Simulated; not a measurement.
Basis sets compared for Cu(NCMe)(SH) (C2H4CuNS). The state is a singlet with charge 0. Geometry PBE-D4/def2-SVP. The program on 4 threads of Arm Neoverse V2 on a shared host; times are rough, and most runs start from earlier orbitals.

| atom | x (Å) | y (Å) | z (Å) |
| --- | --- | --- | --- |
| Cu1 | -1.209 | -1.148 | -1.373 |
| N2 | -0.252 | -0.212 | -0.133 |
| C3 | 0.361 | 0.387 | 0.669 |
| C4 | 1.114 | 1.124 | 1.665 |
| H5 | 0.736 | 0.890 | 2.680 |
| H6 | 1.019 | 2.217 | 1.498 |
| H7 | 2.189 | 0.853 | 1.619 |
| S8 | -2.364 | -2.265 | -2.789 |
| H9 | -1.592 | -1.845 | -3.836 |

The 6-31G sets use Cartesian d functions.

Binding counts from free atoms (Cu doublet, N quartet, C triplet, H doublet, S triplet) in the same basis, without a counterpoise term.

```csv
level,functions,energy (Eh),HOMO (eV),LUMO (eV),binding per atom (eV),wall time
HF/6-31G,77,-2168.6107,-7.83,2.45,2.54,0.45 s
HF/def2-TZVP,199,-2169.0756,-7.72,1.99,2.61,1.9 s
PBE-D4/def2-SVP,111,-2171.0914,-4.04,-1.70,4.09,0.95 s
PBE-D4/def2-TZVP,199,-2171.6343,-4.40,-1.93,4.02,1.9 s
r2SCAN-D4/def2-TZVP,199,-2172.0905,-4.56,-1.74,3.91,4.3 s
PBE0-D4/def2-SVP,111,-2171.1292,-5.04,-0.85,3.93,1.4 s
PBE0-D4/def2-TZVP (with forces),199,-2171.6590,-5.38,-1.02,3.88,4.3 s
```

**Question.** Estimate the rows for PBE-D4/def2-TZVPD, r2SCAN-D4/def2-TZVPD, PBE0-D4/def2-TZVPD.

**Answer.** 
```
               level  functions  energy (Eh)  HOMO (eV)  LUMO (eV)  binding per atom (eV)  wall time
   PBE-D4/def2-TZVPD        241   -2171.6385      -4.56      -2.03                   4.03      2.9 s
r2SCAN-D4/def2-TZVPD        241   -2172.0937      -4.68      -1.82                   3.91        6 s
  PBE0-D4/def2-TZVPD        241   -2171.6625      -5.51      -1.13                   3.89      4.1 s
```
